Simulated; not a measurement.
CH, charge +1, singlet, geometry from GFN2-xTB (a state made from the parent by changing its charge); CCSD(T)/cc-pVTZ.

The program was given this input:
Input:
```yaml
crystal:
  periodic: [false, false, false]
  atoms:
    - {symbol: C, position_ang: [-0.00000000, -0.00000000, -0.17146200]}
    - {symbol: H, position_ang: [0.00000000, 0.00000000, 1.02877202]}
basis:
  gaussian:
    orbitals: cc-pVTZ
total_charge: 1
magnetization: {spin_polarized: false}
correlation: {method: ccsd_t, electrons: outside_noble_gas}
accuracy: high
```

What the program printed (banner, timings and long lists left out):

```
Functional definition: HF
590 factors; integrals over basis functions are off by at most 3.0e-9 eV
mean field evaluation 1: about -1031.1965 eV, gradient 7.1e0 eV
mean field evaluation 2: about -1031.1958 eV, gradient 7.1e0 eV
mean field evaluation 4: about -1031.4142 eV, gradient 3.5e-1 eV
mean field evaluation 8: about -1031.4150 eV, gradient 7.0e-5 eV
mean field evaluation 16: about -1031.4142 eV, gradient 3.5e-1 eV
mean field -1031.41498526 eV, -37.9038015900 hartree, gradient 1.4e-8 eV, S^2 0.000000; 0 other end points of the search recorded, 0 dependent functions left out; unrestricted orbitals would lower it
1 core orbitals not correlated
reference -1031.41498526 eV, -37.9038015900 hartree; 2, 2 occupied and 41, 41 virtual orbitals, 590 factors
second order -2.33017389 eV of doubles, -0.00000000 eV of singles
cycle   1  -2.80415986 eV  change   -4.7e-1 eV  update   6.0e-2
cycle   2  -3.11510044 eV  change   -3.1e-1 eV  update   3.1e-2
cycle   3  -3.13581992 eV  change   -2.1e-2 eV  update   9.6e-3
cycle   4  -3.14027794 eV  change   -4.5e-3 eV  update   3.5e-3
cycle   5  -3.14083891 eV  change   -5.6e-4 eV  update   1.7e-3
cycle   6  -3.14081650 eV  change    2.2e-5 eV  update   6.1e-4
cycle   7  -3.14125143 eV  change   -4.3e-4 eV  update   1.1e-4
cycle   8  -3.14115551 eV  change    9.6e-5 eV  update   2.2e-5
cycle   9  -3.14114810 eV  change    7.4e-6 eV  update   4.4e-6
cycle  10  -3.14115259 eV  change   -4.5e-6 eV  update   8.9e-7
cycle  11  -3.14115223 eV  change    3.6e-7 eV  update   1.9e-7
cycle  12  -3.14115178 eV  change    4.5e-7 eV  update   6.7e-8
cycle  13  -3.14115191 eV  change   -1.3e-7 eV  update   3.8e-8
cycle  14  -3.14115192 eV  change   -1.1e-8 eV  update   2.1e-8
cycle  15  -3.14115178 eV  change    1.5e-7 eV  update   6.4e-8
cycle  16  -3.14115163 eV  change    1.5e-7 eV  update   3.4e-8
cycle  17  -3.14115161 eV  change    1.4e-8 eV  update   1.0e-8
cycle  18  -3.14115162 eV  change   -1.2e-8 eV  update   6.6e-9
cycle  19  -3.14115163 eV  change   -9.7e-9 eV  update   5.0e-9
cycle  20  -3.14115163 eV  change    1.4e-9 eV  update   1.5e-9
cycle  21  -3.14115163 eV  change  -2.8e-10 eV  update  6.0e-10
cycle  22  -3.14115163 eV  change   4.0e-10 eV  update  2.0e-10
perturbative correction -0.06087671 eV, -0.0022371778 hartree
Total energy: -1034.61701360 eV, -38.0214739611 hartree
```
